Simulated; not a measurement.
# Abstraction of H: GeH2(CH3)(CN) + C2H2FSn → GeH(CH3)(CN) + C2H3FSn

Species: GeH2(CH3)(CN), singlet; C2H2FSn `C#[C][SnH][F]`, doublet; GeH(CH3)(CN), doublet; C2H3FSn `C#[C][SnH2][F]`, singlet. A radical takes H: the energy is the difference in strength between the Ge–H bond broken and the Sn–H bond made.

Shapes, held fixed at every level: PBE0-D4/def2-TZVP. Programs: an electronic-structure code. The zero-point and thermal change to 298 K, harmonic and unscaled (PBE0-D4/def2-TZVP), is -2.3 kJ/mol.

Problem. Estimate ΔH(298 K) of this reaction.

Solution. The highest level, CCSD(T)/def2-TZVPP, gives ΔH(298 K) = +40.3 kJ/mol; the levels span +36.5 to +45.2. The column of differences is taken from that level and isn't an error. No measured value is set beside it here. Open shells run unrestricted. For atoms past krypton def2 sets carry core potentials with scalar relativity. Relativity is left out for Ge. Outer-core shells of Ge, Sn are correlated in most correlated rows, in sets that cover them unevenly. Core time is wall time times threads, on shared x86 and Arm servers, and rough.

```
               level                   kind  ΔH(298 K) (kJ/mol)  less CCSD(T)/def2-TZVPP core time (sum over the molecules)
         HF/def2-SVP           Hartree–Fock               +36.5                     -3.8                                  –
   PBE-D4/def2-TZVPP                    GGA               +45.2                     +4.9                               31 s
r2SCAN-D4/def2-TZVPP               meta-GGA               +44.2                     +3.9                               61 s
 B3LYP-D4/def2-TZVPP          global hybrid               +45.2                     +4.9                               58 s
  PBE0-D4/def2-TZVPP          global hybrid               +41.7                     +1.4                               40 s
   B2PLYP/def2-TZVPP          double hybrid               +44.1                     +3.8                               81 s
    CCSD(T)/def2-SVP  coupled cluster or CI               +40.1                     -0.2                            1.7 min
  CCSD(T)/def2-TZVPP  coupled cluster or CI               +40.3                      0.0                             28 min
```

Run times: 32 timed runs behind this (inputs of 6 to 9 atoms) needed 1.5 s to 4.5 min of wall time each (median 6.8 s), on 2 to 4 threads of AMD EPYC 7B13 (where recorded). For example: PBE-D4/def2-TZVPP single point (4 runs), 1.5 to 4.1 s each; PBE0-D4/def2-TZVPP single point (4 runs), 1.9 to 4.7 s each; r2SCAN-D4/def2-TZVPP single point (4 runs), 3.2 to 9 s each; CCSD(T)/def2-SVP single point (4 runs), 5 to 12 s each; PBE0-D4/def2-TZVP vibrational analysis (4 runs), 56 s to 4.5 min each; CCSD(T)/def2-TZVPP single point (4 runs), 92 s to 3.2 min each. Each time covers all that its run computed. Some hosts were shared with other jobs. The program was a development build.
